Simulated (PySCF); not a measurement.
Zero-point energy (kcal/mol) of eight silicon and germanium compounds: PBE-D3(BJ) beside ωB97X-D3(BJ), computed with PySCF for isolated molecules in the bases named; differences from unrounded values. The eight are the first of their class met in an unordered collection, after screening for sound electronic states; none was chosen by its value. Each level has its own optimised geometry.

| molecule | basis | ωB97X-D3(BJ) | PBE-D3(BJ) | difference |
|---|---|---|---|---|
| CH6FNOSi2, SMILES F[Si@@H]1CN[SiH2]O1 | def2-SVP | 50.00 | 47.63 | -2.37 |
| C₂H₆F₂Si, SMILES C[Si@H](F)CF | def2-SVP | 49.53 | 47.55 | -1.98 |
| C3H9NOSi, SMILES C/C=C/[Si@@H](N)O | def2-SVP | 75.75 | 72.76 | -2.99 |
| ClGeH₃S₃, SMILES [SH][Ge]([SH])([SH])[Cl] | def2-SVP | 19.32 | 18.10 | -1.21 |
| 3-silylpropylsilane (C₃H₁₂Si₂), SMILES [SiH3]CCC[SiH3] | def2-SVP | 84.91 | 81.32 | -3.59 |
| C4H12OSi, SMILES CC[Si@H](C)OC | def2-SVP | 97.09 | 93.34 | -3.74 |
| C₂H₉FSi₃, SMILES C[Si]1(F)[SiH2]C[SiH2]1 | def2-SVP | 64.38 | 61.49 | -2.89 |
| C2H5NO2Si, SMILES O[Si@@H]1C=NCO1 | def2-SVP | 49.39 | 47.00 | -2.39 |

PBE-D3(BJ) lies below ωB97X-D3(BJ) in 8 and above it in 0 of the eight; the mean signed difference is -2.65 and the largest -3.74 kcal/mol.
